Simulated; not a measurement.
Input (CAM-B3LYP/def2-TZVPD):

Input:
```yaml
crystal:
  periodic: [false, false, false]
  atoms:
    - {symbol: Cd, position_ang: [-0.00000000, -0.00000000, -1.34399523]}
    - {symbol: Te, position_ang: [0.00000000, 0.00000000, 1.24061099]}
basis:
  gaussian:
    orbitals: def2-TZVPD
hamiltonian:
  xc: {name: CAM-B3LYP}
total_charge: -1
magnetization: {spin_polarized: true, initial_magnetization: 1}
```

Output:

```
WARN dft: RAYON_NUM_THREADS=1 ignored (pool sized by the plan → 1); use --threads N
Functional definition: CAM-B3LYP
integrals: 0.04 GiB planned
862 factors; their error is unknown
integrals: 0.07 GiB planned
203 factors; integrals over basis functions are off by at most 5.5e-5 eV
mean field: 0.51 GiB planned
mean field evaluation 1: about -11858.7602 eV, gradient 1.4e1 eV
mean field evaluation 2: about -11858.9200 eV, gradient 1.6e1 eV
mean field evaluation 4: about -11859.5630 eV, gradient 5.0e-1 eV
mean field evaluation 8: about -11859.5718 eV, gradient 6.9e-2 eV
mean field evaluation 16: about -11859.7590 eV, gradient 1.2e-4 eV
mean field -11859.75901883 eV, -435.8381051087 hartree, gradient 4.1e-5 eV, S^2 0.759782; 1 other end points of the search recorded, 0 dependent functions left out
reference -11859.75910710 eV, -435.8381083526 hartree; 23, 22 occupied and 76, 77 virtual orbitals, 862 factors
Total energy: -11859.75910710 eV, -435.8381083526 hartree
```
